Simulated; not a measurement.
The numbers below are computed, except where a source is named.
All-electron atom: U76+ in [Ne] 3s2 3p4.

Code: a radial shooting solver on a logarithmic mesh with Libxc functionals. Model: Dirac Kohn-Sham, PBE, spin-unpolarised, spherical densities, point nucleus; open shells are shared between the two j in proportion to 2j + 1.

Energy parts (eV):
total: -561861.28
kinetic: 725719.78
electron-nucleus: -1328607.12
Hartree: 47212.82
exchange-correlation: -6186.76

Orbitals (lengths in bohr, moments of r in powers of bohr; r(90%) holds 90 % of the orbital's charge):
orbital,occ.,eigenvalue (eV),<1/r>,r(90%),small-component weight
1s1/2,2,-122807.9,123.1,0.0252,1.28e-01
2s1/2,2,-28344.34,31.40,0.0884,3.06e-02
2p1/2,2,-27645.31,31.21,0.0766,3.06e-02
2p3/2,4,-23739.36,23.03,0.0896,2.60e-02
3s1/2,2,-11291.26,12.27,0.203,1.19e-02
3p1/2,1.33333,-11032.78,12.15,0.193,1.18e-02
3p3/2,2.66667,-9981.127,9.902,0.214,1.06e-02

The highest occupied level is 3p3/2 at -9981.1 eV. For comparison, the ionisation energy in NIST's Atomic Spectra Database is 10040 eV (theoretical). In exact Kohn-Sham theory the highest level is minus the ionisation energy; the functional's error, spin-orbit coupling or QED terms that a run lacks, the filling of open shells and the uncertainty of a tabulated value can all part the two. Summed over all electrons, <r^2> = 0.1615 bohr^2, which gives a Langevin (diamagnetic) susceptibility term of -0.128 x 10^-6 cm^3/mol.

Beside tabulated values, note that spin-unpolarised runs miss the spin-polarisation part of the exchange energy of open shells.

The calculation behind this took 0.05 s of wall time on one thread (processor not recorded).
